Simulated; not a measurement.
`[OH][Zn][CH2]Cl` + `N=C1O[SiH2]1` → `Cl[CH2][ZnH]` + `N=C1O[SiH]1O`  (redistribution)

Calculated with an electronic-structure code (gas phase, PBE0-D4/def2-TZVP geometries, no zero-point term in ΔE). CBS: MP2 limit from def2 TZ/QZ plus the TZ coupled-cluster correction, frozen cores. Scalar relativity is left out up to krypton. One conformer a species, not always the lowest.

`[OH][Zn][CH2]Cl`:

Cartesian coordinates in Å:
```
O 2.130 -0.976 -0.927
Zn 0.571 -0.346 -0.365
C -1.163 0.313 0.174
Cl -0.930 1.382 1.600
H 2.890 -0.807 -0.368
H -1.651 0.912 -0.594
H -1.846 -0.478 0.479
```

`N=C1O[SiH2]1`:

Z-matrix (Å, degrees):
```
Si
C 1 1.806
O 1 1.701 2 46.1
H 1 1.478 2 123.0 3 -95.7
H 1 1.478 2 123.0 3 95.8
N 2 1.246 1 169.5 3 -179.9
H 6 1.015 2 110.9 1 -0.1
```

`Cl[CH2][ZnH]`:

```xyz
6

Cl   -1.267    1.082    1.042
C    -0.579    0.157   -0.347
Zn    1.160   -0.490    0.271
H    -1.297   -0.626   -0.586
H    -0.534    0.847   -1.189
H     2.516   -0.971    0.809
```

`N=C1O[SiH]1O`:

Z-matrix (Å, degrees):
```
Si
O 1 1.619
C 1 1.786 2 125.8
O 1 1.679 2 120.0 3 58.0
H 1 1.469 2 106.4 3 -164.6
H 2 0.960 1 119.0 3 -13.4
N 3 1.244 1 166.9 2 -75.1
H 7 1.023 3 111.7 1 175.5
```

```
          species  CCSD/def2-TZVPP energy (Eh)
`[OH][Zn][CH2]Cl`                  -2352.94249
   `N=C1O[SiH2]1`                   -458.61948
   `Cl[CH2][ZnH]`                  -2277.77757
   `N=C1O[SiH]1O`                   -533.81338
```

Question: Work out ΔE.

Answer: ΔE = (-2277.77757) + (-533.81338) − (-2352.94249) − (-458.61948) = -0.02898 Eh = -18.2 kcal/mol. CCSD(T)/CBS gives -16.4 kcal/mol.

Question: What do rigid-rotor, harmonic-oscillator terms from PBE0-D4/def2-TZVP frequencies (298.15 K, 1 bar) make of the CCSD(T)/CBS value? (Estimate.)

Answer: the program gave: ΔZPE = -0.1 kcal/mol, ΔH = -16.9 kcal/mol, ΔS = -16 J/(mol·K), ΔG = -15.8 kcal/mol.

Largest T1 diagnostic among the species: 0.017.

Leaving LDA and LC-ωPBE aside and taking each functional with its dispersion term where it has one, the values, not all of them listed here, spread over 4.1 kcal/mol, from B97M-V to PBE-D4. LDA lies −1.7 kcal/mol from PBE without D4. In def2-TZVPP, CCSD(T) changes the Hartree–Fock value by +2.8 kcal/mol (the triples alone add +0.4 kcal/mol) and MP2 by +3.2 kcal/mol.

Wall times of runs on species here (6 to 8 atoms): LC-wPBE/def2-TZVPP single point (4 runs), 2.2 to 3.8 s each; PBE-D4/def2-TZVPP single point (4 runs), 2 to 3.6 s each; PBE0-D4/def2-TZVPP single point (4 runs), 2.3 to 4.4 s each; PBE0-D4/def2-TZVP relaxation (4 runs), 14 s to 4.5 min each; CCSD(T)/def2-TZVPP single point (2 runs), 39 to 46 s each; PBE0-D4/def2-TZVP vibrational analysis (4 runs), 59 s to 2.5 min each. They ran on 2 threads of Arm Neoverse V2 or Intel Xeon 6975P-C. The hosts were shared with other jobs. The program was a development build.
